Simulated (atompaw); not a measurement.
Th PAW (atompaw): all-electron and pseudo phase curves

```
Element                 : thorium (Th)
Generator               : atompaw 4.2.0.5
Type                    : PAW
Functional              : PBE
Relativity              : scalar-relativistic
Frozen core             : [Xe] 4f14 5d10
Valence charge          : 12
Reference configuration : 5f0 6s2 6p6 6d2 7s0 7p0 (charge +2)
Partial waves           : 6s (bound): rc 2.15 bohr; 7s (bound, empty): rc 2.20 bohr; 6p (bound): rc 3.00 bohr; 7p (bound, empty): rc 3.00 bohr; 6d (bound): rc 2.65 bohr; 6d channel at 2 Ry: rc 3.00 bohr; 5f (bound, empty): rc 1.95 bohr; 5f channel at 2.25 Ry: rc 3.00 bohr
Local potential         : troulliermartins scheme with l = 4 at -0.5 Ry, radius 2.55 bohr
Core correction         : smooth core density matched at 2.65 bohr
Augmentation charge     : sinc compensation charge, radius 2.60 bohr; PAW radius 3.00 bohr; waves and projectors: custom polynom vanderbiltortho
```

The phase is arctan(r·u′/u) with u = r·R(r), unwrapped; energies in Ry, scanned from -6 to 5 Ry. A pole is an energy at which the radial function vanishes at the test radius. The pseudo phase is shifted by a multiple of π to meet the all-electron one at the reference energy, and phase errors are pseudo minus all-electron; the curves can meet again beyond the range given. Levels narrower than the energy grid can be missing from the lists of poles.

Problem. For each channel, where are the poles, and over which energies does the pseudopotential scatter like the atom?

Solution.

```tsv
channel	radius (bohr)	reference energy (Ry)	poles, all-electron	poles, pseudo	unbroken range about the reference energy with phases within 0.05 rad	phase error 1 Ry above the reference energy (rad)
s	3.02	-1.10	-4.25, 1.69	-4.25, 1.68, 3.19	below 2.9	+0.000
p	3.02	-0.75	-2.39, 3.47	-2.39, 2.95	below 3.2	-0.011
d	3.02	-1.09	-0.09	-0.09	the whole range	-0.001
f	3.02	-1.22	-1.08, 3.01	-1.08, 3.03	below 0.4	+0.012
```

Phases in the d channel:

| E (Ry) | all-electron | pseudo |
| --- | --- | --- |
| -6.00 | 1.417 | 1.416 |
| -5.76 | 1.413 | 1.412 |
| -5.52 | 1.408 | 1.407 |
| -5.28 | 1.403 | 1.402 |
| -5.04 | 1.397 | 1.397 |
| -4.80 | 1.391 | 1.391 |
| -4.56 | 1.384 | 1.383 |
| -4.32 | 1.376 | 1.376 |
| -4.08 | 1.367 | 1.367 |
| -3.84 | 1.357 | 1.356 |
| -3.60 | 1.345 | 1.344 |
| -3.36 | 1.330 | 1.329 |
| -3.12 | 1.312 | 1.312 |
| -2.88 | 1.290 | 1.289 |
| -2.64 | 1.261 | 1.260 |
| -2.40 | 1.221 | 1.220 |
| -2.16 | 1.161 | 1.160 |
| -1.92 | 1.064 | 1.063 |
| -1.68 | 0.876 | 0.875 |
| -1.44 | 0.427 | 0.426 |
| -1.20 | -0.485 | -0.485 |
| -0.96 | -1.094 | -1.094 |
| -0.72 | -1.340 | -1.340 |
| -0.48 | -1.462 | -1.462 |
| -0.24 | -1.536 | -1.537 |
| 0.00 | -1.589 | -1.590 |
| 0.24 | -1.631 | -1.632 |
| 0.48 | -1.668 | -1.669 |
| 0.72 | -1.704 | -1.704 |
| 0.96 | -1.741 | -1.742 |
| 1.20 | -1.783 | -1.784 |
| 1.44 | -1.835 | -1.836 |
| 1.68 | -1.905 | -1.906 |
| 1.92 | -2.010 | -2.010 |
| 2.16 | -2.184 | -2.184 |
| 2.40 | -2.519 | -2.523 |
| 2.64 | -3.140 | -3.158 |
| 2.88 | -3.783 | -3.809 |
| 3.12 | -4.139 | -4.162 |
| 3.36 | -4.321 | -4.342 |
| 3.60 | -4.426 | -4.447 |
| 3.84 | -4.495 | -4.516 |
| 4.08 | -4.543 | -4.565 |
| 4.32 | -4.579 | -4.603 |
| 4.56 | -4.607 | -4.634 |
| 4.80 | -4.630 | -4.661 |

The atompaw run behind this took 15 s on one thread (processor not recorded).
